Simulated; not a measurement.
Results of a calculation; reference values are marked as such.
Species: B+. Configuration: [He] 2s2 (the NIST ground configuration). Level of theory: non-relativistic Kohn-Sham, PBE, spin-polarised, spherical densities, point nucleus (a radial shooting solver on a logarithmic mesh with Libxc functionals).

Unscreened Slater integrals over Kohn-Sham orbitals (hartree). They are taken over the spin-up orbitals.

| integral | value |
|---|---|
| F0(2s,2s) | 0.50906 |
| F0(2s,1s) | 0.71485 |
| G0(2s,1s) | 0.052718 |
| F0(1s,1s) | 2.8692 |

The run behind this took 0.09 s on one thread (processor not recorded).
